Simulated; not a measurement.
Reactions of CH3BrOSi (`O=C[SiH2]Br`).

Gas-phase electronic energies from the program, PBE0-D4/def2-TZVP geometries. CBS: MP2 limit from def2 TZ/QZ plus the TZ coupled-cluster correction, frozen cores. This one scheme is used for every species, atoms too. Functionals use def2-TZVPP. Open shells (•) are unrestricted, without spin–orbit coupling. Spin–orbit coupling would lower the free atoms: a little for C, O, Si; clearly for Br. For Br, Se outer-core shells are correlated without core-valence functions, so the limit isn't a true one: a few kJ/mol of doubt a bond, and 10 to 20 or more in all where bonds break to atoms. Scalar relativity is left out up to krypton. Each species was taken in one conformer, which may not be the lowest.

| reaction | CCSD(T)/CBS(def2) (kcal/mol) |
| --- | --- |
| `O=C[SiH2]Br` + `OCF` → `FCO[SiH2]Br` + `C=O` | ? |
| `O=C[SiH2]Br` + HBr → `Br[SiH2]Br` + `C=O` | -26.6 |
| `O=C[SiH2]Br` + HCl → `O=C[SiH2]Cl` + HBr | 0.0 |
| `O=C[SiH2]Br` → Br• + C• + 3 H• + O• + Si• | 583.3 |
| `O=C[SiH2]Br` + `F[SiH3]` → `O=C[SiH2][SiH2]F` + HBr | 23.8 |
| `O=C[SiH2]Br` + CH₃NH₂ → `CN[SiH2]C=O` + HBr | 9.7 |
| `O=C[SiH2]Br` + `[OH][AlH2]` → `[AlH2][O][SiH2]Br` + `C=O` | -34.1 |
| `O=C[SiH2]Br` + H₂Se → `[SeH][SiH2]Br` + `C=O` | -19.8 |
| `O=C[SiH2]Br` + `BO` → `BO[SiH2]Br` + `C=O` | ? |
| `O=C[SiH2]Br` → `C=O` + `[SiH]Br` | ? |

(1) Fill in the missing values. (An estimate is asked.)

Largest T1 diagnostic: 0.015, for `C=O`.

Answers

(1) The program gave: `O=C[SiH2]Br` + `OCF` → `FCO[SiH2]Br` + `C=O`: -27.1 kcal/mol; `O=C[SiH2]Br` + `BO` → `BO[SiH2]Br` + `C=O`: -25.9 kcal/mol; `O=C[SiH2]Br` → `C=O` + `[SiH]Br`: +41.4 kcal/mol.

Wall-clock times of runs on species here (2 to 12 atoms): PBE0-D4/def2-TZVPP single point (19 runs), 0.2 to 3.9 s each; PBE0-D4/def2-TZVP relaxation (19 runs), 0.65 to 41 s each; CCSD(T)/def2-TZVPP single point (19 runs), 0.25 s to 2.7 min each; PBE0-D4/def2-TZVP vibrational analysis (15 runs), 1.5 s to 2.1 min each. They ran on 2 to 4 threads of various AMD EPYC, Arm Neoverse and Intel Xeon processors (where recorded). Some hosts were shared with other jobs. The program was a development build.
